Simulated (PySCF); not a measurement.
Atom-mapped SMILES (the numbers label the heavy atoms): `[CH2:1]=[CH:2][C@@H:3]1[CH2:4][CH2:5][O:6][C:7](=[O:8])[CH2:9]1` (H(Xn): hydrogen on atom n). Ha(C4), Ha(C5), Ha(C9) are cis to C2 on the ring; Ha(C1) is cis to C3; Hb(C4), Hb(C5), Hb(C9) are trans to C2 on the ring; Hb(C1) is trans to C3.

One computed conformer, non-relativistic Hamiltonian, gas phase. Geometry from GFN2-xTB; shieldings: GIAO PBE0/pcSseg-1; PySCF 2.14.

Task: List the cross peaks expected in HSQC, COSY and HMBC spectra.

Result: 

HSQC (one-bond C–H):
| δH | δC |
| --- | --- |
| 5.89 (H(C2)) | 150.5 (C2) |
| 5.50 (Ha(C1)) | 122.0 (C1) |
| 5.31 (Hb(C1)) | 122.0 (C1) |
| 4.66 (Ha(C5)) | 70.7 (C5) |
| 4.40 (Hb(C5)) | 70.7 (C5) |
| 2.62 (Hb(C9)) | 40.3 (C9) |
| 2.19 (H(C3)) | 45.0 (C3) |
| 2.16 (Ha(C9)) | 40.3 (C9) |
| 1.53 (Ha(C4)) | 33.9 (C4) |
| 1.50 (Hb(C4)) | 33.9 (C4) |

COSY cross peaks (H two or three bonds apart, from the bond graph; peaks can be absent where the dihedral angle is near 90°):
| δH | δH |
| --- | --- |
| 5.89 (H(C2)) | 5.50 (Ha(C1)) |
| 5.89 (H(C2)) | 5.31 (Hb(C1)) |
| 5.89 (H(C2)) | 2.19 (H(C3)) |
| 5.50 (Ha(C1)) | 5.31 (Hb(C1)) |
| 4.66 (Ha(C5)) | 4.40 (Hb(C5)) |
| 4.66 (Ha(C5)) | 1.53 (Ha(C4)) |
| 4.66 (Ha(C5)) | 1.50 (Hb(C4)) |
| 4.40 (Hb(C5)) | 1.53 (Ha(C4)) |
| 4.40 (Hb(C5)) | 1.50 (Hb(C4)) |
| 2.62 (Hb(C9)) | 2.19 (H(C3)) |
| 2.62 (Hb(C9)) | 2.16 (Ha(C9)) |
| 2.19 (H(C3)) | 2.16 (Ha(C9)) |
| 2.19 (H(C3)) | 1.53 (Ha(C4)) |
| 2.19 (H(C3)) | 1.50 (Hb(C4)) |
| 1.53 (Ha(C4)) | 1.50 (Hb(C4)) |

HMBC (two and three bonds, from the bond graph):
| δH | δC |
| --- | --- |
| 5.89 (H(C2)) | 122.0 (C1), 45.0 (C3), 40.3 (C9), 33.9 (C4) |
| 5.50 (Ha(C1)) | 150.5 (C2), 45.0 (C3) |
| 5.31 (Hb(C1)) | 150.5 (C2), 45.0 (C3) |
| 4.66 (Ha(C5)) | 170.6 (C7), 45.0 (C3), 33.9 (C4) |
| 4.40 (Hb(C5)) | 170.6 (C7), 45.0 (C3), 33.9 (C4) |
| 2.62 (Hb(C9)) | 170.6 (C7), 150.5 (C2), 45.0 (C3), 33.9 (C4) |
| 2.19 (H(C3)) | 170.6 (C7), 150.5 (C2), 122.0 (C1), 70.7 (C5), 40.3 (C9), 33.9 (C4) |
| 2.16 (Ha(C9)) | 170.6 (C7), 150.5 (C2), 45.0 (C3), 33.9 (C4) |
| 1.53 (Ha(C4)) | 150.5 (C2), 70.7 (C5), 45.0 (C3), 40.3 (C9) |
| 1.50 (Hb(C4)) | 150.5 (C2), 70.7 (C5), 45.0 (C3), 40.3 (C9) |

References, each an isolated molecule treated in the same way: TMS for ¹H and ¹³C.

Short H···H contacts in this conformer between protons four or more bonds apart (candidates for NOE cross peaks, intensity ∝ r⁻⁶): Ha(C1)···H(C3) 2.39 Å, H(C3)···Hb(C5) 2.48 Å, H(C2)···Ha(C9) 2.54 Å, Ha(C4)···Ha(C9) 2.57 Å, H(C2)···Ha(C4) 2.65 Å.

Shifts are as computed. Against solution values, carbons near 30 ppm lie about +3 ppm off and those near 130 ppm about +5 ppm. Of 1211 compounds with measured shifts, 218 miss one by over three times the rms of a fit or turn the order of signals round; such compounds aren't used in these exercises.

Timing: the PBE0/pcSseg-1 NMR shielding run behind this (19 atoms in its input) needed 31 s of wall time on one thread of Arm Neoverse V2, with a peak memory of 0.91 GiB. The host was shared, so the time is rough.
